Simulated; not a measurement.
Calculated with an electronic-structure code (gas phase, PBE0-D4/def2-TZVP geometries, no zero-point term in ΔE). CCSD(T)/CBS is the MP2 limit (def2-TZVPP, def2-QZVPP) plus CCSD(T) − MP2 in def2-TZVPP, frozen cores. DFT in def2-TZVPP. Each species was taken in one conformer, which may not be the lowest.

`[AlH2][CH]1O[SiH2]1` → `O[SiH]1[CH2][AlH]1`  (isomerisation)

```csv
level,ΔE (kJ/mol),difference from CCSD(T)/CBS
LDA (SPW92),-105.0,-17.0
PBE-D4,-92.5,-4.5
BLYP-D4,-73.7,14.3
r2SCANh-D4,-92.9,-4.9
BHLYP-D4,-84.6,3.4
CAM-B3LYP-D4,-79.3,8.7
PBE,-93.0,-5.0
r2SCAN,-90.8,-2.8
r2SCAN0,-96.2,-8.2
BHLYP,-84.8,3.2
CCSD/def2-SVP,-73.3,14.7
CCSD(T)/def2-SVP,-71.5,16.5
MP2/def2-TZVPP,-86.4,1.6
SCS-MP2/def2-TZVPP,-77.2,10.8
CCSD/def2-TZVPP,-85.8,2.2
HF/CBS(def2),-74.8,13.2
CCSD(T)/CBS,-88.0,0
```

Largest T1 diagnostic among the species: 0.014.

From r2SCAN to r2SCAN0 (25 % exact exchange), in def2-TZVPP and without D4, ΔE moves by −5.4 kJ/mol. At CCSD(T), def2-SVP lies +16.5 kJ/mol from the extrapolated value and def2-TZVPP +2.5 kJ/mol.

CCSD(T)/CBS has its own doubt, a few kJ/mol and more with outer-core shells, so smaller differences from it don't rank the levels.

Wall times of runs on species here (9 atoms): BLYP-D4/def2-TZVPP single point (2 runs), 2.8 s each; PBE0-D4/def2-TZVP vibrational analysis (2 runs), 1.7 to 2.5 min each. They ran on 2 threads of Arm Neoverse V1 or Intel Xeon Platinum 8488C. The hosts were shared with other jobs. The program was a development build.
